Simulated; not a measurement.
The numbers below are computed, except where a source is named.
Species: Og I. Configuration: [Rn] 5f14 6d10 7s2 7p6 (a chosen configuration; the ground configuration is not known).

Code: a radial shooting solver on a logarithmic mesh with Libxc functionals. Model: scalar-relativistic Kohn-Sham, LDA (Slater exchange, Perdew-Wang correlation), spin-polarised, spherical densities, finite nucleus; Fermi nuclear charge, rms radius 6.14 fm (estimated from 0.836 A^(1/3) + 0.57 fm).

Energy parts (Ry):
| part | energy |
|---|---|
| total | -108262.3616 |
| kinetic | 150987.7479 |
| electron-nucleus | -295444.2281 |
| Hartree | 37655.5119 |
| exchange-correlation | -1461.3933 |

Orbitals (lengths in bohr, moments of r in powers of bohr; r(90%) holds 90 % of the orbital's charge):
| orbital | occ. | eigenvalue (Ry) | <r> | r(90%) |
|---|---|---|---|---|
| 1s | 2 | -16355.52 | 0.008808 | 0.0170 |
| 2s | 2 | -3424.386 | 0.03709 | 0.0591 |
| 2p | 6 | -2464.561 | 0.03877 | 0.0640 |
| 3s | 2 | -930.7348 | 0.09766 | 0.145 |
| 3p | 6 | -676.6629 | 0.1093 | 0.164 |
| 3d | 10 | -539.5451 | 0.1015 | 0.157 |
| 4s | 2 | -274.1228 | 0.2082 | 0.298 |
| 4p | 6 | -192.1200 | 0.2387 | 0.344 |
| 4d | 10 | -140.1343 | 0.2470 | 0.363 |
| 4f | 14 | -94.06822 | 0.2331 | 0.353 |
| 5s | 2 | -75.91999 | 0.4066 | 0.571 |
| 5p | 6 | -48.14215 | 0.4780 | 0.675 |
| 5d | 10 | -28.77632 | 0.5353 | 0.768 |
| 6s | 2 | -16.33260 | 0.8022 | 1.12 |
| 5f | 14 | -11.39105 | 0.6112 | 0.908 |
| 6p | 6 | -8.25013 | 0.9995 | 1.41 |
| 6d | 10 | -2.66629 | 1.299 | 1.89 |
| 7s | 2 | -2.05990 | 1.790 | 2.55 |
| 7p | 6 | -0.53742 | 2.692 | 3.98 |

The highest occupied level is 7p at -7.312 eV. The density falls to 0.001 e/bohr^3 at r = 4.78 bohr. Summed over all electrons, <r^2> = 97.43 bohr^2, which gives a Langevin (diamagnetic) susceptibility term of -77.2 x 10^-6 cm^3/mol. The electron density at the nucleus is 7.147e+07 e/bohr^3 (large components only).

Cost: the calculation behind this took 5 s of wall time on one thread (processor not recorded).
